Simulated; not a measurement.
`FBSCF` + `BCS` → `FBS` + `BCSCF`  (redistribution)

Isolated molecules relaxed with PBE0-D4/def2-TZVP; ΔE leaves out vibrations. CCSD(T)/CBS is the MP2 limit (def2-TZVPP, def2-QZVPP) plus CCSD(T) − MP2 in def2-TZVPP, frozen cores. This one scheme is used for every species. Functionals use def2-TZVPP. B3LYP here is the variant with VWN-RPA as its local correlation; programs differ in this. One conformer a species, not always the lowest.

**Question.** Is it downhill or uphill in electronic energy at CCSD(T)/CBS, and by how much? (Best estimate.)

**Answer.** The calculation gave: Downhill: ΔE = -18.4 kJ/mol.

**Question.** What do these levels give: ωB97X-V, PBE, r2SCAN, B3LYP, HF/def2-TZVPP, MP2/def2-TZVPP, CCSD(T)/def2-TZVPP, HF/def2-QZVPP, MP2/def2-QZVPP, SCS-MP2/def2-QZVPP, HF/CBS(def2), CCSD/CBS(def2)? (An estimate is asked.)

**Answer.** The program gave: ωB97X-V -18.3, PBE -18.0, r2SCAN -18.9, B3LYP -17.5, HF/def2-TZVPP -17.7, MP2/def2-TZVPP -19.7, CCSD(T)/def2-TZVPP -18.1, HF/def2-QZVPP -17.6, MP2/def2-QZVPP -19.9, SCS-MP2/def2-QZVPP -18.9, HF/CBS(def2) -17.6, CCSD/CBS(def2) -18.4 kJ/mol.

Largest T1 diagnostic among the species: 0.014.

Wall-clock times of runs on species here (5 to 11 atoms): PBE0-D4/def2-TZVPP single point (4 runs), 0.65 to 3.8 s each on 2 to 4 threads; CCSD(T)/def2-QZVPP single point, 3.1 min on 2 threads. They ran on Arm Neoverse V1 or Arm Neoverse V2 (where recorded). Some hosts were shared, so the times are rough. The program was a development build.
